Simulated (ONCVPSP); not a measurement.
**How hard is this Md ONCV potential?**

```
Element                 : Md (Z = 101)
Generator               : ONCVPSP 4.0.1
Type                    : optimised norm-conserving Vanderbilt (ONCV)
Functional              : LDA (Perdew-Wang 92)
Relativity              : scalar-relativistic
Frozen core             : [Xe] 4f14
Valence charge          : 33
Reference configuration : 5d10 5f12 6s2 6p6 6d1 7s2
Partial waves           : 6s+7s: rc 1.80 bohr, ncon 4, nbas 7, qcut 5.7 1/bohr, 3 projectors, debl 3.7 Ha; 6p: rc 2.00 bohr, ncon 3, nbas 6, qcut 7.3 1/bohr, 1 projector; 5d+6d: rc 1.15 bohr, ncon 4, nbas 8, qcut 14.6 1/bohr, 2 projectors; 5f: rc 1.25 bohr, ncon 4, nbas 8, qcut 11.5 1/bohr, 2 projectors, debl 2.8 Ha
Local potential         : polynomial inside 0.85 bohr (lpopt 3, dvloc0 6 Ha)
Core correction         : none
```

Problem. For each optimised wave give the share of its norm inside rc, the residual kinetic energy above qcut (Ha) and the cutoffs (Ha) for errors of 10, 1, 0.1 and 0.01 mHa per electron.

Solution.

```csv
wave,norm inside rc,residual KE,10 mHa,1 mHa,0.1 mHa,0.01 mHa
6s,0.924,2.8e-04,11.4,14.5,28.9,41.9
7s,0.049,1.5e-04,9.1,13.4,17.4,41.4
s projector 3,0.099,2.4e-03,13.6,18.2,39.0,57.7
6p,0.817,9.8e-07,12.6,17.3,20.9,23.6
5d,0.942,6.0e-08,56.0,67.7,78.7,87.7
6d,0.025,1.2e-08,40.7,54.1,65.6,75.3
5f,0.738,3.6e-04,53.9,62.2,118.7,179.8
f projector 2,0.052,2.1e-04,49.5,60.0,70.7,140.7
```

The occupied waves need 68 Ha and 119 Ha for 1 and 0.1 mHa. Note: ghosts flagged at negative energy: s at -92.9 eV, p at -132.7 eV; no localised positive-energy state flagged. A true bound ghost makes a file unfit for plane-wave use.

Cost: the ONCVPSP run behind this took 7.6 s of wall time on one thread (processor not recorded).
